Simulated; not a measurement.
Total energies of Co2(CO)6(mu-HCCCl) (C₈HClCo₂O₆) from the program at PBE-D4/def2-TZVP, gas phase (1 Eh = 27.2114 eV = 2625.5 kJ/mol). The reference geometry is relaxed at PBE-D4/def2-SVP.

Cartesian coordinates in Å:
```
Co 0.8120 -0.6903 -0.6301
C 2.3117 -1.6209 -0.4961
O 3.2908 -2.2286 -0.3967
C 1.2542 0.4690 -1.9365
O 1.5516 1.2239 -2.7592
C -0.2662 -1.9181 -1.4066
O -0.9582 -2.7121 -1.8819
Co -0.9020 0.6701 0.5195
C -1.4772 1.3635 2.0431
O -1.8452 1.8093 3.0450
C -0.8373 2.1437 -0.5157
O -0.7759 3.0962 -1.1668
C -2.3782 -0.2337 -0.0057
O -3.3161 -0.8262 -0.3293
C 0.2443 -0.7442 1.2440
H 0.1328 -1.5261 2.0032
C 0.9631 0.3862 0.9791
Cl 2.1957 1.3381 1.6908
```

| state | geometry | energy (Eh) |
| --- | --- | --- |
| charge 0 singlet | reference | -3981.67411 |
| charge 1 doublet | reference | -3981.36117 |
| charge 1 doublet | relaxed at PBE-D4/def2-SVP | -3981.38443 |
| charge -1 doublet | reference | -3981.73488 |
| charge -1 doublet | relaxed at PBE-D4/def2-SVP | -3981.74927 |
| free Co atom (quartet) | – | -1382.48419 |
| free C atom (triplet) | – | -37.79597 |
| free O atom (triplet) | – | -75.00967 |
| free H atom (doublet) | – | -0.49962 |
| free Cl atom (doublet) | – | -459.95840 |

Single mean-field runs in def2-TZVP are fitted with def2-universal-jkfit.

(1) Work out the vertical ionisation energy to the doublet.

(2) Work out the vertical electron affinity, to the doublet.

(3) Give the fundamental gap IE − EA, the Mulliken electronegativity (IE + EA)/2 and the hardness (IE − EA)/2.

(4) How much does the charge 1 doublet relax, and what is the adiabatic ionisation energy?

(5) How much does the charge -1 doublet relax, and what is the adiabatic electron affinity?

(6) What is the binding energy per atom against free atoms?

(1) E(charge 1 doublet) − E(charge 0 singlet) = -3981.36117 − (-3981.67411) = 0.31294 Eh = 8.52 eV. For comparison, −ε of the highest occupied level is 6.24 eV at this level, 2.28 eV less.

(2) E(charge 0 singlet) − E(charge -1 doublet) = -3981.67411 − (-3981.73488) = 0.06077 Eh = 1.65 eV. The basis lacks diffuse functions, which makes affinities too small.

(3) From the values in Eh: IE − EA = 0.31294 − 0.06077 = 0.25217 Eh = 6.86 eV; (IE + EA)/2 = 5.08 eV; (IE − EA)/2 = 3.43 eV. The HOMO–LUMO gap of the same run is 2.41 eV, 4.45 eV smaller than the fundamental gap.

(4) Relaxation: -3981.36117 − (-3981.38443) = 0.02326 Eh = 0.63 eV. Adiabatic ionisation energy: 0.28968 Eh = 7.88 eV, without zero-point energy. 

(5) Relaxation: -3981.73488 − (-3981.74927) = 0.01439 Eh = 0.39 eV. Adiabatic electron affinity: 0.07516 Eh = 2.05 eV, without zero-point energy. 

(6) Atoms: 2 × (-1382.48419) + 8 × (-37.79597) + 6 × (-75.00967) + 1 × (-0.49962) + 1 × (-459.95840) = -3977.85218 Eh. Binding: -3977.85218 − (-3981.67411) = 3.82193 Eh = 104.00 eV, or 5.78 eV for each of 18 atoms (no zero-point energy, no counterpoise term).

At PBE-D4/def2-TZVP the highest occupied level of the charge -1 doublet lies above zero (up to 0.58 eV). By energy differences its removal costs 1.65 eV (vertical, to the charge 0 singlet, at PBE-D4/def2-TZVP); self-interaction error and the lack of diffuse functions both raise the level.

Run times: 5 timed runs behind this (PBE-D4/def2-TZVP single point; inputs of 18 atoms) took 2.6 to 5.5 s of wall time each (median 4.8 s), on one NVIDIA H100 GPU, with 2 threads of AMD EPYC 7R13. Launch command: `dft run in.yaml --threads 2 --pin off --events-out ev --progress --plain --max-ram 22528MiB --backend cuda --devices 0, --max-vram 18GiB`. The hosts and some GPUs were shared, and the program was a development build.
